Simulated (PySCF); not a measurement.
B(H)3(CO) cation (CH3BO), SMILES B.[O+]#[C-] (of its parts, which are bonded in the computed structure), charge +1, multiplicity 2. Atoms are numbered in the order given.

```xyz
6

B     -1.3267    -0.1102     0.0000
H     -1.7669    -0.2613    -1.1194
H     -2.1071     0.9001     0.0000
H     -1.7669    -0.2613     1.1194
O      1.3526     0.0225     0.0000
C      0.2423    -0.0011     0.0000
```
Charge +1, spin multiplicity 2.

Geometry optimised at ωB97X-D3(BJ)/def2-TZVP. The geometry has at least one imaginary mode, so it is a saddle point at that level. The spin state was assumed, not searched. The isomer is the one that the SMILES or the coordinates give; other isomers of the formula were not compared.

Two levels are set side by side: PBE/pcH-1 (PySCF) and B3LYP/pcH-1 (PySCF). Contact hyperfine couplings, same geometry. Differences are taken from unrounded values.

| quantity | B3LYP | PBE | PBE minus B3LYP |
|---|---|---|---|
| A(iso) of 11B, atom B1 (MHz) | 59.9 | 74.4 | 14.5 |
| A(iso) of 1H, atom H2 (MHz) | 192.6 | 170.5 | -22.1 |
| A(iso) of 1H, atom H3 (MHz) | 712.1 | 611.3 | -100.8 |
| A(iso) of 1H, atom H4 (MHz) | 192.6 | 170.5 | -22.1 |
| A(iso) of 17O, atom O5 (MHz) | -3.8 | -2.1 | 1.7 |
| A(iso) of 13C, atom C6 (MHz) | 4.5 | -1.0 | -5.5 |

Rough cost on one machine, each run with all the roots and properties that it gave: B3LYP against PBE within a factor of 2.
